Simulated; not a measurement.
Results of a calculation; reference values are marked as such.
Question: Species: U III. Configuration: [Hg] 5f5 6p5 (not the ground configuration). Code: a radial shooting solver on a logarithmic mesh with Libxc functionals. Model: scalar-relativistic Kohn-Sham, PBEsol, spin-polarised, spherical densities, finite nucleus; open shells are filled with parallel spins first (spin-orbit coupling, left out, can overturn this in heavy ions); Fermi nuclear charge, rms radius 5.8571 fm. Some entries of the table are withheld. Estimate them.

orbital  occ.  eigenvalue (eV)  <r^2> (bohr^2)  r(max) (bohr)
1s up       1        -115890.4       0.0002621       0.008134
1s down     1        -115890.3       0.0002621       0.008134
2s up       1        -21677.93        0.003915        0.04833
2s down     1        -21677.91        0.003915        0.04833
2p up       3        -18028.30        0.003497        0.04127
2p down     3        -18028.27        0.003497        0.04127
3s up       1        -5478.611         0.02507         0.1368
3s down     1        -5478.221         0.02507         0.1368
3p up       3        -4464.794         0.02686         0.1395
3p down     3        -4464.388         0.02686         0.1395
3d up       5        -3581.200         0.02237         0.1140
3d down     5        -3580.879         0.02237         0.1140
4s up       1        -1400.743          0.1158         0.3046
4s down     1        -1400.451          0.1158         0.3046
4p up       3        -1069.315          0.1351         0.3255
4p down     3        -1069.056          0.1351         0.3255
4d up       5        -734.5980          0.1475         0.3285
4d down     5        -734.3177          0.1475         0.3286
4f up       7        -379.7077          0.1473         0.2854
4f down     7        -379.2984          0.1472         0.2854
5s up       1        -317.1205          0.4991         0.6336
5s down     1        -315.7775          0.4972         0.6330
5p up       3        -214.9085          0.6373         0.7044
5p down     3        -213.1293          0.6336         0.7033
5d up       5              (1)          0.9004         0.7991
5d down     5              (2)          0.8917         0.7965
6s up       1         -58.8091           2.479            (3)
6s down     1         -55.5005           2.500            (4)
6p up       3              (5)           3.788          1.634
6p down     2              (6)           3.909          1.643
5f up       5         -13.8541           3.039          1.093
5f down     0         -10.9481           3.406          1.084

Answer: 
(1) 5d up eigenvalue (eV): -107.3608
(2) 5d down eigenvalue (eV): -105.0116
(3) 6s up r(max) (bohr): 1.361
(4) 6s down r(max) (bohr): 1.360
(5) 6p up eigenvalue (eV): -34.9635
(6) 6p down eigenvalue (eV): -31.9937

Run time: the run behind this took 0.46 s of wall time on one thread (processor not recorded).
